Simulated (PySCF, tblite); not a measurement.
Complex of K+ and thiocyanate

A gas-phase complex of K+ and thiocyanate; neutral, singlet. The structure comes from a short search (6 tight-binding starts) and was relaxed by PBE0-D3(BJ)/def2-SVPD; another way of binding may lie lower. Frequencies by PBE0-D3(BJ)/def2-SVPD show no clear imaginary mode.

| part | name | SMILES | atoms | charge | multiplicity |
| --- | --- | --- | --- | --- | --- |
| 1 | K+ | [K+] | 1 | +1 | 1 |
| 2 | thiocyanate | N#C[S-] | 2–4 | -1 | 1 |

```xyz
4

K     0.265   -0.102   -0.012
S     2.530   -2.254   -0.435
C     0.927   -2.652   -0.506
N    -0.248   -2.748   -0.520
```
Atom numbers follow the order of the file, from 1.

Contacts between parts, classed by geometry: K1···C3 2.681 Å (ion contact); K1···N4 2.743 Å (ion contact); K1···S2 3.153 Å (ion contact).

Interaction energies are complex less parts, with the parts frozen as they stand in it; counterpoise-corrected, in kcal/mol (PySCF).

Task: Give the interaction energy at each level run.

Result: 
| level | interaction | superposition error removed |
| --- | --- | --- |
| wB97M-D3(BJ)/def2-TZVPD | -107.88 | -0.36 |
| PBE0-D3(BJ)/def2-TZVPD | -109.51 | -0.34 |

Task: What holds them together? Decompose the wB97M-D3(BJ)/def2-TZVPD energy: frozen parts, their antisymmetrised product, then relaxation.

Result: electrostatic -111.3, Pauli repulsion +18.4, orbital relaxation -14.6, dispersion correction -0.8 kcal/mol, which sum to the value before the counterpoise correction; the Pauli term holds the exchange-correlation of the frozen density too. Of the attraction, 88 % is electrostatic, 12 % is orbital relaxation, 1 % is dispersion correction.

The parts were also relaxed and run alone, at the levels used for the complex: shieldings by PBE0/aug-pcSseg-2; core levels by delta-SCF with SCAN, aug-pcX-2 on the ionised atom and aug-pcseg-1 elsewhere, spin-free X2C (2p3/2 is the spin-free 2p value less a third of a first-order spin-orbit splitting).

Task: What does binding change?

Result: 
```csv
property,alone,in the complex,change
shielding of K1 (ppm),1325.5,1266.3,-59.1
shielding of C3 (ppm),41.1,31.8,-9.3
shielding of N4 (ppm),14.7,-6.9,-21.6
S2 2p3/2 core level (eV),163.08,167.77,+4.70
C3 1s core level (eV),286.41,291.14,+4.73
N4 1s core level (eV),398.26,402.99,+4.73
```

The core-hole states of C3, N4 are spin-contaminated (⟨S²⟩ 0.80, 0.80 against 0.75 for a pure doublet), so those values and differences from them are less sure.

Task: What are the binding energy from relaxed parts (wB97M-D3(BJ)/def2-TZVPD), and ΔH and ΔG of association at 298.15 K and 1 atm?

Result: -106.62 kcal/mol, -106.04 with zero-point energy; ΔH -106.5 and ΔG -100.6 kcal/mol, from harmonic vibrations by PBE0-D3(BJ)/def2-SVPD with low modes damped.

The 5 runs behind this took 2.4 min in all, one thread each of Arm Neoverse V2 on a shared host, launched as `OMP_NUM_THREADS=1 python cluster_run.py task.json out`.
